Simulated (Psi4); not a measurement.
Calculation: SAPT0/jun-cc-pVDZ, frozen core (Psi4).

Psi4 input:

```
molecule {
0 1
F 0.69824619 0.00000000 0.00000000
F -0.69824619 -0.00000000 -0.00000000
--
0 1
F 0.03062380 4.13588895 -1.38054916
F 0.00430056 2.81335682 -0.93288093
units angstrom
symmetry c1
no_reorient
no_com
}
set basis jun-cc-pvdz
set scf_type df
set freeze_core true
energy('sapt0')
```

Part of the output:

```
    SAPT Results
  --------------------------------------------------------------------------------------------------------
    Electrostatics                 -0.07876402 [mEh]      -0.04942517 [kcal/mol]      -0.20679492 [kJ/mol]
      Elst10,r                     -0.07876402 [mEh]      -0.04942517 [kcal/mol]      -0.20679492 [kJ/mol]

    Exchange                        0.46437818 [mEh]       0.29140171 [kcal/mol]       1.21922475 [kJ/mol]
      Exch10                        0.46437818 [mEh]       0.29140171 [kcal/mol]       1.21922475 [kJ/mol]
      Exch10(S^2)                   0.46430071 [mEh]       0.29135309 [kcal/mol]       1.21902134 [kJ/mol]

    Induction                      -0.02689330 [mEh]      -0.01687580 [kcal/mol]      -0.07060836 [kJ/mol]
      Ind20,r                      -0.08763669 [mEh]      -0.05499286 [kcal/mol]      -0.23009011 [kJ/mol]
      Exch-Ind20,r                  0.08454469 [mEh]       0.05305259 [kcal/mol]       0.22197204 [kJ/mol]
      delta HF,r (2)               -0.02380130 [mEh]      -0.01493554 [kcal/mol]      -0.06249029 [kJ/mol]

    Dispersion                     -0.33414986 [mEh]      -0.20968220 [kcal/mol]      -0.87731034 [kJ/mol]
      Disp20                       -0.35175948 [mEh]      -0.22073241 [kcal/mol]      -0.92354439 [kJ/mol]
      Exch-Disp20                   0.01760962 [mEh]       0.01105020 [kcal/mol]       0.04623405 [kJ/mol]
      Disp20 (SS)                  -0.17587974 [mEh]      -0.11036620 [kcal/mol]      -0.46177220 [kJ/mol]
      Disp20 (OS)                  -0.17587974 [mEh]      -0.11036620 [kcal/mol]      -0.46177220 [kJ/mol]
      Exch-Disp20 (SS)              0.00794859 [mEh]       0.00498782 [kcal/mol]       0.02086902 [kJ/mol]
      Exch-Disp20 (OS)              0.00966103 [mEh]       0.00606239 [kcal/mol]       0.02536503 [kJ/mol]

  Total HF                          0.35872085 [mEh]       0.22510073 [kcal/mol]       0.94182147 [kJ/mol]
  Total SAPT0                       0.02457099 [mEh]       0.01541853 [kcal/mol]       0.06451113 [kJ/mol]
```
